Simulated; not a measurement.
The numbers below are computed, except where a source is named.
Question: These are the eigenvalues of the occupied orbitals of an atom or ion with whole-number occupations (eV). Level of theory: scalar-relativistic Kohn-Sham, LDA (Slater exchange, Perdew-Wang correlation), spin-polarised, spherical densities, finite nucleus; Fermi nuclear charge, rms radius of each element as measured or else 0.836 A^(1/3) + 0.57 fm (a radial shooting solver on a logarithmic mesh with Libxc functionals).

1s up: -112851.7
1s down: -112851.7
2s up: -21055.01
2s down: -21055.00
2p up: -17585.05
2p down: -17585.04
3s up: -5331.604
3s down: -5331.596
3p up: -4365.090
3p down: -4365.081
3d up: -3507.815
3d down: -3507.807
4s up: -1383.019
4s down: -1383.007
4p up: -1066.850
4p down: -1066.838
4d up: -742.6933
4d down: -742.6799
4f up: -397.1576
4f down: -397.1440
5s up: -341.6838
5s down: -341.6562
5p up: -243.9646
5p down: -243.9342
5d up: -139.5185
5d down: -139.4767
6s up: -88.1006
6s down: -88.0052
6p up: -62.3655
6p down: -62.2318
7p up: -25.9648

Which element is it, and in what charge state? The configuration may be excited. Open shells, if any, are filled with parallel spins first.

Answer: Z = 91, protactinium, charge +4: Pa4+ in [Rn] 7p1. The list shows which subshells hold electrons but not how many an open one holds; the 1s level, -4147.2 hartree, gives Z - s = 91.1 by -(Z - s)^2/2, which with screening and relativity narrows Z to a few neighbours, and the depths of the outer levels then fix element, charge and occupations together.

Timing: the run behind this took 0.42 s of wall time on one thread (processor not recorded).
